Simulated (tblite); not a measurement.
C6H8N (doublet state).
SMILES: `[H]/[C]=C1/C/C(=N\[H])[C@@H]1C`

Computed with GFN2-xTB (tblite): harmonic, unscaled wavenumbers at the GFN2-xTB geometry, gas phase. Against measured fundamentals such values can be off by several per cent, at times by over 20. Open shells enter through the occupations alone, without spin polarisation, and single modes of such species can be off by tens of per cent.

Harmonic wavenumbers (cm⁻¹): 54.3, 178.9, 190.0, 220.9, 292.3, 405.5, 460.8, 500.0, 589.7, 653.7, 679.7, 771.8, 798.5, 859.1, 915.4, 959.5, 1000.4, 1028.1, 1042.8, 1071.0, 1121.1, 1155.2, 1187.1, 1229.0, 1277.9, 1393.4, 1404.9, 1478.5, 1488.3, 1772.9, 1829.1, 2948.5, 2968.3, 2983.8, 3031.9, 3034.8, 3037.7, 3228.4, 3323.0.

A = 4265, B = 2552, C = 1725 MHz; mass 94.066 u (most abundant isotopes); point group C1, symmetry number 1; spin multiplicity 2.

Question: What is the zero-point energy?

Answer: Half the sum of the wavenumbers: 26283 cm⁻¹ = 75.15 kcal/mol.

Question: Entropy at 273.15 K, 1 bar (ideal gas, RRHO, classical rotation)?

Answer: Translation 39.13, rotation 26.98, vibration 15.81, spin (R ln 2) 1.38: S = 83.3 cal/(mol K).

Question: And Cp and H(273.15 K) − H(0)?

Answer: Cp = 27.59 cal/(mol K), of which vibrations give 19.64 (their classical limit is 39 R = 77.5); H(273.15 K) − H(0) = 4.62 kcal/mol without the zero-point energy, 2.45 from vibrations.

Question: Which modes carry the vibrational entropy at 273.15 K?

Answer: 54.3 cm⁻¹: 4.48; 178.9 cm⁻¹: 2.18; 190.0 cm⁻¹: 2.07; 220.9 cm⁻¹: 1.79; 292.3 cm⁻¹: 1.31; 405.5 cm⁻¹: 0.82 cal/(mol K); the other 33 give 3.16 together.

Question: Blend soft modes into free rotors: weight 1/[1 + (100 cm⁻¹/ν̃)⁴] for the oscillator and the rest for a rotor with moment μB/(μ + B), μ = h/(8π²ν), B = 10⁻⁴⁴ kg m². What vibrational entropy results?

Answer: 14.82 cal/(mol K) in place of 15.81, which changes −T·S at 273.15 K by +0.27 kcal/mol.

Hindered rotation and anharmonicity are outside this model. The structure is chiral; the term R ln 2 for an equal mix with its mirror image is left out.

The GFN2-xTB harmonic vibrations run behind this (15 atoms in its input) took 0.31 s of wall time on one thread of Arm Neoverse V2, with a peak memory of 0.18 GiB. The host was shared, so the time is rough.
